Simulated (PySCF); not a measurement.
Calculation: B3LYP-D3(BJ)/def2-TZVP // PBE-D3(BJ)/def2-SVP run with PySCF. Isolated molecules, 0 K electronic values unless said otherwise. One relaxed conformer stands for a flexible species; it need not be the lowest. B3LYP has the VWN-RPA correlation part, as in Gaussian. 

Reference species: [Cd(NH2)2] (neutral, multiplicity 1).

The charge on the central atom (Mulliken) is 0.75 e and the coordination number is 2.

Changed species: [Cd(Br)2] (2 of 2 NH2 replaced by Br; the reference has 0 of 2 NH2 replaced by Br).

Task: What does the change do to the charge on the central atom (Mulliken) and coordination number?

Result: the charge on the central atom (Mulliken) decreases by 0.04 e, to 0.71 e; the coordination number stays at 2. The sign of this small charge shift depends on the population analysis: the meta-Löwdin charge on Cd rises instead, from 1.24 to 1.30 e.
